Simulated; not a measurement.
Consider the germylene loss: `OC[S][GeH3]` → `OCS` + `[GeH2]`.

Gas-phase electronic energies from the program, PBE0-D4/def2-TZVP geometries. CBS: MP2 limit from def2 TZ/QZ plus the TZ coupled-cluster correction, frozen cores. Functionals use def2-TZVPP. For Ge outer-core shells are correlated without core-valence functions, which leaves a few kJ/mol of doubt a bond. Scalar relativity is left out up to krypton. Each species was taken in one conformer, which may not be the lowest.

`OC[S][GeH3]`:

Cartesian coordinates in Å:
```
O 1.903 -0.899 0.153
C 1.397 0.331 -0.256
S 0.206 1.101 0.902
Ge -1.651 0.095 0.237
H 1.179 -1.527 0.230
H 2.240 1.021 -0.295
H 0.938 0.287 -1.250
H -2.769 0.555 1.179
H -1.483 -1.436 0.324
H -1.961 0.472 -1.222
```

`OCS`:

Z-matrix (Å, degrees):
```
C
S 1 1.793
O 1 1.405 2 110.6
H 1 1.095 2 109.2 3 123.4
H 1 1.097 2 104.5 3 -120.8
H 2 1.343 1 96.4 3 -70.0
H 3 0.962 1 108.1 2 177.5
```

`[GeH2]`:

Z-matrix (Å, degrees):
```
Ge
H 1 1.595
H 1 1.594 2 90.6
```

CCSD(T)/CBS gives +2.28 eV.

Another level gave +1.95 eV. Which?
A. ωB97M-V/def2-TZVPP
B. PBE-D4/def2-TZVPP
C. r2SCAN/def2-TZVPP
D. HF/def2-TZVPP

D. HF/def2-TZVPP 1.95, r2SCAN 2.43, ωB97M-V 2.17, PBE-D4 2.29 eV.

Largest T1 diagnostic among the species: 0.012.

The D4 term adds +0.15 eV with B3LYP and +0.08 eV with PBE0; it sums over pairs of atoms, weighted by their polarisabilities, and B3LYP, whose exchange is more repulsive, gets the larger term. In def2-TZVPP, CCSD(T) changes the Hartree–Fock value by +0.35 eV (the triples alone add +0.08 eV) and MP2 changes it by +0.55 eV. From PBE to PBE0 (25 % exact exchange), in def2-TZVPP and without D4, ΔE moves by +0.09 eV.

B3LYP here is the variant with VWN-RPA as its local correlation; programs differ in this.

CCSD(T)/CBS has its own doubt, a few kJ/mol and more with outer-core shells, so smaller differences from it don't rank the levels.

Wall times of runs on species here (3 to 10 atoms): PBE-D4/def2-TZVPP single point (3 runs), 0.6 to 2.5 s each on 2 to 4 threads; B97M-V/def2-TZVPP single point (2 runs), 1.7 to 3.3 s each on 2 threads; PBE0-D4/def2-TZVP relaxation (3 runs), 2.7 to 59 s each on 2 to 4 threads; PBE0-D4/def2-TZVP vibrational analysis (2 runs), 3 to 35 s each on 2 threads. They ran on Arm Neoverse V1 or Intel Xeon Platinum 8488C (where recorded). Some hosts were shared with other jobs. The program was a development build.
